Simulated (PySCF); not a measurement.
diarsenic (As2), singlet, geometry from GFN2-xTB; HF/3-21G (PySCF).

This input is right and runs as meant.

PySCF was given this input:
```python
from pyscf import gto, scf

mol = gto.M(
    atom='''
As   -0.000000   -0.000000   -1.046992
As    0.000000    0.000000    1.046992
''',
    basis='3-21g',
    charge=0,
    spin=0,
    verbose=5,
)

mf = scf.RHF(mol)
mf.kernel()
```

It converges to -4446.84434 Eh.

Edit:
```diff
 mf = scf.RHF(mol)
-mf.kernel()
+mf.kernel
+print('E =', mf.e_tot)
```

### Question
Predict the outcome of the edited job.

### Answer
mf.kernel was named but not called. No SCF is run; the script ends without an error and prints an energy of 0.

Edit:
```diff
     spin=0,
+    max_memory=4,
 )
```

### Question
What happens when this is run?

### Answer
max_memory was typed in GB, but PySCF reads MB. The program accepts it and gives the same energy as the correct input, -4446.84434 Eh, so here the slip does no harm.

Edit:
```diff
     atom='''
-As   -0.000000   -0.000000   -1.046992
-As    0.000000    0.000000    1.046992
+As   -0,00000000   -0.00000000   -1.04699221
+As    0.00000000    0.00000000    1.04699221
 ''',
```

### Question
What happens when this is run?

### Answer
A coordinate of atom 1 has a decimal comma. The run ends without an error, but with the wrong result: -4443.10184 Eh against -4446.84434 Eh for the correct input (3.74 Eh). Signs: nuclear repulsion 550.41 Eh in place of 275.20 Eh.

Edit:
```diff
     charge=0,
-    spin=0,
+    spin=2,
 )
-mf = scf.RHF(mol)
+mf = scf.UHF(mol)
 mf.kernel()
```

### Question
What happens when this is run?

### Answer
The spin was typed as 2, another state of the same parity. The run ends without an error, but with the wrong result: -4446.75366 Eh against -4446.84434 Eh for the correct input (56.90 kcal/mol). Signs: electrons (alpha, beta) 34, 32 in place of 33, 33; <S^2> 2.02 in place of 0.00.
